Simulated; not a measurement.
Bond length: PBE against PBE0 for 10 species with Ge–Ge bonds (Å; each level at its own relaxed geometries; where no basis is named, def2-TZVP; DFT functionals carry a dispersion term only where D3 is named).

```
species                                                     quantity    PBE   PBE0  PBE − PBE0
---------------------------------------------------  ---------------  -----  -----  ----------
[Ge3H7]+, [GeH3][GeH+][GeH3], singlet                mean Ge–Ge bond  2.471  2.459      +0.012
digermane (SMILES [GeH3][GeH3]), singlet             mean Ge–Ge bond  2.435  2.422      +0.013
trigermane (SMILES [GeH3][GeH2][GeH3]), singlet      mean Ge–Ge bond  2.439  2.425      +0.014
C2H8Ge2 (SMILES C=[CH][GeH2][GeH3]), singlet         mean Ge–Ge bond  2.443  2.429      +0.015
Ge2H6O2 (SMILES [OH][GeH]([OH])[GeH3]), singlet      mean Ge–Ge bond  2.443  2.427      +0.016
Ge2H10Si2, [SiH3][GeH]([SiH3])[GeH3] (Cs), singlet   mean Ge–Ge bond  2.445  2.430      +0.016
Ge3H6, [GeH2]1[GeH2][GeH2]1 (D3h), singlet           mean Ge–Ge bond  2.453  2.435      +0.019
ClGe2H3, [Cl][Ge][GeH3] (Cs), singlet                mean Ge–Ge bond  2.545  2.524      +0.021
Ge2H2O, bonds 1 Ge–Ge, 2 Ge–H, 2 Ge–O (Cs), singlet  mean Ge–Ge bond  2.444  2.415      +0.029
Ge2H4 (SMILES [GeH2]=[GeH2]), singlet                mean Ge–Ge bond  2.299  2.267      +0.032
```

Over these rows PBE lies above PBE0 in 10 and below it in 0. Mean signed difference +0.019 Å (median +0.016), mean absolute 0.019 Å. Range: +0.012 ([Ge3H7]+, singlet) to +0.032 (Ge2H4 (SMILES [GeH2]=[GeH2]), singlet); nearest: [Ge3H7]+, singlet.

PBE0 is itself an approximate functional, so these are differences between two approximations. How the rows were picked: each rests on the lowest structure that PBE0 found for a species, here main-group singlets alone whose bonds of this kind lie within 0.06 Å of each other, and only if it has the bonds drawn (isomer and cluster sets apart). 11 such values of this class stand on points that pass the checks (modes over 15 cm⁻¹, clear bonding, no singlet with degenerate open orbitals and, where defined, T1 under 0.022 for singlets or 0.03 for open shells and <S²> within 0.1 of the pure value); species with a large T1 in CCSD(T) are not taken. For 11 of them PBE reaches like points (same bonds, angles within 12°, torsions within 30°, angle sums at three-coordinate atoms within 8°) that pass too. These 10, one a species, are a random draw from those not tabulated elsewhere. Differences are taken before rounding.
